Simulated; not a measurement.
One start relaxed at several levels (unnamed code in def2-TZVP; the program runs unrestricted): Zn(Me)2, multiplicity 3.

```xyz
9

Zn    -0.0200    -0.0132     0.0003
C      1.5958     0.2179    -1.2987
H      2.3098    -0.5747    -1.1864
H      2.1358     1.1573    -1.0823
H      1.2260     0.2716    -2.2993
C     -1.5868    -0.2432     1.2776
H     -2.1530    -1.1517     1.0889
H     -2.2627     0.5926     1.2078
H     -1.2450    -0.2566     2.2921
```
Charge 0, spin multiplicity 3.

Bonds are judged by distance (1.2 times the sum of covalent radii, 1.32 for bridging hydrogen, 1.5 where pieces are held stiffly; atoms across a flat four-ring of two O, N, S or halogen bridges, and doubly bridged s-block atoms, are not joined).

The multiplicity alone is fixed; the levels may sit in different spatial states.

```tsv
level	first stationary point	lowering from it (kcal/mol)	final structure	point group	C–Zn bonds (Å)	C–H bonds (Å)	lowest mode (cm⁻¹)	rough cost (core-s, shared machine)
PBE	minimum	0.0	same bonds, bent, 89°	C2	2.173	1.092 to 1.095	52	300
r2SCAN	minimum	0.0	same bonds, bent, 88°	C2	2.152	1.085 to 1.088	59	500
B3LYP (VWN5)	no bound minimum reached, the pieces drift apart (imaginary modes left, in cm⁻¹: 23i, 21i, 13i)	0.0	separated CH3Zn + CH3 (closest contact Zn···H 4.4 Å)	C1	2.062	1.079 to 1.090	-	600
PBE0	minimum	0.0	___	C2	___	1.085 to 1.088	64	400
```

**Question.** Estimate the withheld PBE0 entries.

**Answer.** 
- PBE0, final structure: same bonds, bent, 87°
- PBE0, C–Zn bonds (Å): 2.175 to 2.176

PBE: At this level the state lies 68.5 kcal/mol above the end found at multiplicity 1.
PBE, B3LYP (VWN5), PBE0: At the end point <S²> = 2.01.
r2SCAN: At this level the state lies 65.6 kcal/mol above the end found at multiplicity 1.
r2SCAN: At the end point <S²> = 2.02.
B3LYP (VWN5): At this level the state lies 67.8 kcal/mol above the end found at multiplicity 1.
B3LYP (VWN5): Which piece holds the spin is not read from the run.
B3LYP (VWN5): Distances between the pieces and their soft modes are only loosely converged.
PBE0: At this level the state lies 69.6 kcal/mol above the end found at multiplicity 1.
